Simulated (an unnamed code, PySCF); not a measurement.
The PySCF input:
```python
from pyscf import gto, scf, cc

mol = gto.M(
    atom='''
B    -0.627947    0.205812    0.002118
N     0.613496   -0.325453   -0.004063
H    -1.603663   -0.531187   -0.011537
H    -0.936590    1.426773    0.021114
H     1.385512    0.353527    0.008278
''',
    basis='def2-svp',
    charge=-1,
    spin=0,
    verbose=3,
)

mf = scf.RHF(mol)
mf.kernel()

mycc = cc.CCSD(mf, frozen=2)
mycc.kernel()
et = mycc.ccsd_t()
print('E(CCSD(T)) = %.10f' % (mycc.e_tot + et))
```

Write the same job for the unnamed code.

This is not unique; one that fits is 
Unnamed-code input:
```yaml
crystal:
  periodic: [false, false, false]
  atoms:
    - {symbol: B, position_ang: [-0.62794670, 0.20581187, 0.00211756]}
    - {symbol: N, position_ang: [0.61349641, -0.32545316, -0.00406315]}
    - {symbol: H, position_ang: [-1.60366260, -0.53118715, -0.01153720]}
    - {symbol: H, position_ang: [-0.93659049, 1.42677260, 0.02111374]}
    - {symbol: H, position_ang: [1.38551168, 0.35352733, 0.00827772]}
basis:
  gaussian:
    orbitals: def2-SVP
total_charge: -1
magnetization: {spin_polarized: false}
correlation: {method: ccsd_t, electrons: outside_noble_gas}
accuracy: high
```

Both were run: PySCF gave -81.097492 Eh and the unnamed code -81.097492 Eh, 0.000 mEh apart.
